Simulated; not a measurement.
System: C₂H₆F₂Si, net charge 0, singlet state. 
Structure (B3LYP-D3(BJ)/def2-TZVP minimum search):
```xyz
11

Si     0.0009     0.0310    -0.0062
F      0.0726     1.2283     1.0557
F     -0.0176     0.7265    -1.4492
C     -1.5897    -0.8810     0.2337
C      1.5371    -0.9873     0.1424
H     -2.4411    -0.2061     0.1292
H     -1.6335    -1.3313     1.2275
H     -1.6958    -1.6782    -0.5048
H      1.6080    -1.4415     1.1328
H      1.5457    -1.7885    -0.5995
H      2.4249    -0.3716    -0.0129
```

Dipole moments at this geometry, in debye (magnitudes).

```
level                    program  dipole (D)
-----------------------  -------  ----------
PBE/def2-TZVPD           unnamed        2.32
BLYP/def2-TZVPD          unnamed        2.30
revPBE/def2-TZVPD        unnamed        2.29
r2SCAN/def2-TZVPD        unnamed        2.34
B3LYP/def2-TZVPD         unnamed        2.38
BHLYP/def2-TZVPD         unnamed        2.47
r2SCANh/def2-TZVPD       unnamed        2.38
r2SCAN0/def2-TZVPD       unnamed        2.42
CAM-B3LYP/def2-TZVPD     unnamed        2.43
LC-wPBE/def2-TZVPD       unnamed        2.44
wB97M-V/def2-TZVPD       unnamed        2.37
wB97X-V/def2-TZVPD       unnamed        2.40
CCSD(T)/aug-cc-pV(D+d)Z  unnamed        2.35
```
